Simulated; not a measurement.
Species: sum formula GeH4Te4, charge 0, multiplicity 1. SMILES: [TeH][Ge]([TeH])([TeH])[TeH]
Geometry from a B3LYP-D3(BJ)/def2-TZVP optimisation:
```
Ge
Te 1 2.5873
H 2 1.6643 1 92.28
Te 1 2.5876 2 108.05 3 76.37
H 4 1.6656 1 92.00 2 -177.07
Te 1 2.5885 2 113.17 3 -41.83
H 6 1.6645 1 91.80 2 -66.57
Te 1 2.5907 2 106.24 3 -168.75
H 8 1.6651 1 91.91 2 71.35
```

Property: vertical triplet-singlet gap (E(triplet) - E(singlet); each state is the SCF solution reached for its spin), in kcal/mol. Correlated levels leave the core frozen unless marked. UHF or UKS for open shells. Spin-orbit coupling is left out. The frozen core is the preceding noble-gas configuration, with the filled d and f shells of earlier blocks. In def2 rows, elements after Kr have scalar-relativistic effective core potentials. CBS marks a two-point X^-3 extrapolation of the correlation energy; Hartree-Fock from the larger set. The bracket is a focal-point correction in the basis named.

```csv
level,program,vertical triplet-singlet gap (kcal/mol),minus last row
HF/def2-TZVPPD,unnamed code,65.3,-3.8
B3LYP/def2-TZVPD,unnamed code,55.7,-13.4
wB97M-V/def2-TZVPD,unnamed code,65.5,-3.6
MP2/def2-QZVPPD,unnamed code,71.1,2.0
RI-MP2/def2-TZVPPD,unnamed code,70.3,1.2
"RI-MP2/CBS(def2-TZVPPD,def2-QZVPPD)",unnamed code,71.7,2.6
SCS-MP2/def2-SVPD,unnamed code,70.7,1.6
CCSD/def2-SVPD,unnamed code,67.5,-1.6
CCSD/def2-TZVPPD,unnamed code,68.9,-0.2
CCSD/def2-QZVPPD,unnamed code,69.6,0.5
"CCSD/CBS(def2-TZVPPD,def2-QZVPPD)",unnamed code,70.2,1.1
"RI-MP2/CBS(def2-TZVPPD,def2-QZVPPD)+[CCSD(T)-MP2]/def2-SVPD",unnamed code,68.9,-0.2
"RI-MP2/CBS(def2-TZVPPD,def2-QZVPPD)+[CCSD(T)-MP2]/def2-TZVPPD",unnamed code,69.1,0.0
"RI-MP2/CBS(def2-TZVPPD,def2-QZVPPD)+[CCSD(T)-MP2]/def2-QZVPPD",unnamed code,69.1,0.0
"CCSD(T)/CBS(def2-TZVPPD,def2-QZVPPD)",unnamed code,69.1,0.0
```
